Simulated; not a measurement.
Species: the osmium ion Os4+. Configuration: [Xe] 4f14 5d3.5 6p0.5 (fractional occupations, a model configuration). All-electron calculation, Dirac Kohn-Sham, PBEsol, spin-unpolarised, spherical densities, finite nucleus; open shells fill j = l - 1/2 first; Fermi nuclear charge, rms radius 5.4126 fm. Program: a radial shooting solver on a logarithmic mesh with Libxc functionals.

Unscreened Slater integrals over Kohn-Sham orbitals (hartree). Large and small components are both included. Empty in this configuration: 5d5/2.

integral,value
"F0(6p1/2,6p1/2)",0.34462
"F0(6p1/2,5d3/2)",0.40865
"G1(6p1/2,5d3/2)",0.076023
"F0(6p1/2,5p3/2)",0.42478
"G2(6p1/2,5p3/2)",0.032992
"F0(6p1/2,4f7/2)",0.45516
"G4(6p1/2,4f7/2)",0.015408
"F0(6p1/2,5d5/2)",0.40677
"G3(6p1/2,5d5/2)",0.067287
"F0(5d3/2,5d3/2)",0.60076
"F2(5d3/2,5d3/2)",0.31775
"F0(5d3/2,5p3/2)",0.66692
"F2(5d3/2,5p3/2)",0.34114
"G1(5d3/2,5p3/2)",0.41998
"G3(5d3/2,5p3/2)",0.26121
"F0(5d3/2,4f7/2)",0.76556
"F2(5d3/2,4f7/2)",0.19096
"G3(5d3/2,4f7/2)",0.063457
"G5(5d3/2,4f7/2)",0.050170
"F0(5d3/2,5d5/2)",0.59335
"F2(5d3/2,5d5/2)",0.31378
"G2(5d3/2,5d5/2)",0.31345
"G4(5d3/2,5d5/2)",0.20953
"F0(5p3/2,5p3/2)",0.76658
"F2(5p3/2,5p3/2)",0.41483
"F0(5p3/2,4f7/2)",0.94099
"F2(5p3/2,4f7/2)",0.29437
"G2(5p3/2,4f7/2)",0.11846
"G4(5p3/2,4f7/2)",0.098509
"F0(5p3/2,5d5/2)",0.65622
"F2(5p3/2,5d5/2)",0.33218
"G1(5p3/2,5d5/2)",0.40334
"G3(5p3/2,5d5/2)",0.25093
"F0(4f7/2,4f7/2)",1.6433
"F2(4f7/2,4f7/2)",0.80437
"F4(4f7/2,4f7/2)",0.50958
"F6(4f7/2,4f7/2)",0.36803
"F0(4f7/2,5d5/2)",0.74879
"F2(4f7/2,5d5/2)",0.18201
"F4(4f7/2,5d5/2)",0.086353
"G1(4f7/2,5d5/2)",0.064482
"G3(4f7/2,5d5/2)",0.059262
"G5(4f7/2,5d5/2)",0.047012
"F0(5d5/2,5d5/2)",0.58628
"F2(5d5/2,5d5/2)",0.31033
"F4(5d5/2,5d5/2)",0.20744

Run time: the run behind this took 0.19 s of wall time on one thread (processor not recorded).
